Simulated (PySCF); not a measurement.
A series of related molecules.

All values: B3LYP/def2-SVPD (PySCF) at GFN2-xTB geometries, gas phase, one conformer each. Core orbitals are frozen in the response; Δα² is half the sum of the squared differences of the principal polarisabilities.

(1) Rank by HOMO energy, lowest first.
A. `C=CS[SiH2]N[SiH3]`
B. `[SiH3]N[SiH2]S`
C. `CCS[SiH2]N[SiH3]`

(2) Rank by polarisability anisotropy Δα, highest first.
A. `[SiH3:1][NH:2][SiH2:3][S:4][CH:5]1[CH2:6][CH2:7]1` with Si1–N2–Si3–S4 -173°, N2–Si3–S4–C5 -174°, Si3–S4–C5–C6 -148°
B. `[CH2:1]=[CH:2][S:3][SiH2:4][NH:5][SiH3:6]` with C1–C2–S3–Si4 4°, C2–S3–Si4–N5 -66°, S3–Si4–N5–Si6 178°
C. `[CH3:1][S:2][SiH2:3][NH:4][SiH3:5]` with C1–S2–Si3–N4 -177°, S2–Si3–N4–Si5 -175°
D. `[CH3:1][CH2:2][S:3][SiH2:4][NH:5][SiH3:6]` with C1–C2–S3–Si4 79°, C2–S3–Si4–N5 171°, S3–Si4–N5–Si6 176°
E. `[SiH3:1][NH:2][SiH2:3][SH:4]` with Si1–N2–Si3–S4 173°, N2–Si3–S4–H -56°

(3) Rank by mean static polarisability, lowest first.
A. `[SiH3]N[SiH2]SC1CC1`
B. `C=CS[SiH2]N[SiH3]`
C. `CCS[SiH2]N[SiH3]`
D. `[SiH3]N[SiH2]S`
E. `CS[SiH2]N[SiH3]`

Answers

(1) B (-7.19 eV), C (-6.56 eV), A (-6.38 eV).

(2) A (7.69 Å³), D (6.43 Å³), C (5.71 Å³), B (4.74 Å³), E (4.16 Å³).

(3) D (12.30 Å³), E (14.14 Å³), B (15.69 Å³), C (15.99 Å³), A (17.24 Å³).

All values together:

```
             SMILES     formula  μ (D)  HOMO (eV)  LUMO (eV)  α (Å³)  Δα (Å³)  electrons  α per electron (Å³)
     [SiH3]N[SiH2]S     H7NSSi2   1.47      -7.19      -0.44   12.30     4.16         58                0.212
    CS[SiH2]N[SiH3]    CH9NSSi2   0.70      -6.55      -0.61   14.14     5.71         66                0.214
[SiH3]N[SiH2]SC1CC1  C3H11NSSi2   0.82      -6.53      -0.54   17.24     7.69         80                0.215
   CCS[SiH2]N[SiH3]  C2H11NSSi2   0.82      -6.56      -0.62   15.99     6.43         74                0.216
  C=CS[SiH2]N[SiH3]   C2H9NSSi2   1.42      -6.38      -0.64   15.69     4.74         72                0.218
```

Conformers: `[SiH3:1][NH:2][SiH2:3][SH:4]` with Si1–N2–Si3–S4 173°, N2–Si3–S4–H -56°; `[CH3:1][S:2][SiH2:3][NH:4][SiH3:5]` with C1–S2–Si3–N4 -177°, S2–Si3–N4–Si5 -175°; `[SiH3:1][NH:2][SiH2:3][S:4][CH:5]1[CH2:6][CH2:7]1` with Si1–N2–Si3–S4 -173°, N2–Si3–S4–C5 -174°, Si3–S4–C5–C6 -148°; `[CH3:1][CH2:2][S:3][SiH2:4][NH:5][SiH3:6]` with C1–C2–S3–Si4 79°, C2–S3–Si4–N5 171°, S3–Si4–N5–Si6 176°; `[CH2:1]=[CH:2][S:3][SiH2:4][NH:5][SiH3:6]` with C1–C2–S3–Si4 4°, C2–S3–Si4–N5 -66°, S3–Si4–N5–Si6 178°.

Run times: 5 timed runs behind this (TDDFT B3LYP/def2-SVPD; inputs of 11 to 18 atoms) took 18 to 69 s of wall time each (median 37 s), on one thread of Arm Neoverse V1. The hosts were shared, so the times are rough.
